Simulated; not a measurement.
The numbers below are computed, except where a source is named.
Fractional charge and spin in the 6p shell of radium: the spin-up occupation runs from 2 to 3 and the spin-down occupation from 1 to 2; the fullest corner is Ra3+, [Hg] 6p(up 3, down 2). Level of theory: scalar-relativistic Kohn-Sham, PBE, spin-polarised, spherical densities, finite nucleus; Fermi nuclear charge, rms radius of each element as measured or else 0.836 A^(1/3) + 0.57 fm (a radial shooting solver on a logarithmic mesh with Libxc functionals). Energy (eV) minus the two flat planes that join the four corners (they meet along the diagonal where the two added fractions sum to one electron); zero is where a piecewise linear energy would lie.

down \ up,2,2.25,2.5,2.75,3
1,0.000,-1.035,-1.377,-1.030,0.000
1.25,-1.015,-1.305,-0.910,0.166,-0.970
1.5,-1.351,-0.904,0.222,-0.868,-1.290
1.75,-1.011,0.166,-0.875,-1.250,-0.965
2,0.000,-0.989,-1.315,-0.983,0.000

Corners above the fullest one (they belong to Ra4+ and the next ion): (up 3, down 1) 43.741 eV, (up 2, down 2) 44.625 eV, (up 2, down 1) 99.920 eV. With half an added electron in each spin the energy lies 0.222 eV from the planes, and with half an added electron in spin up alone -1.377 eV. The planes are only a guide here: the flat-plane condition holds for ground states with one frontier orbital, while this shell is degenerate and averaged over m.

Timing: 25 timed runs behind this needed 0.37 to 0.41 s of wall time each (median 0.39 s), on one thread (processor not recorded).
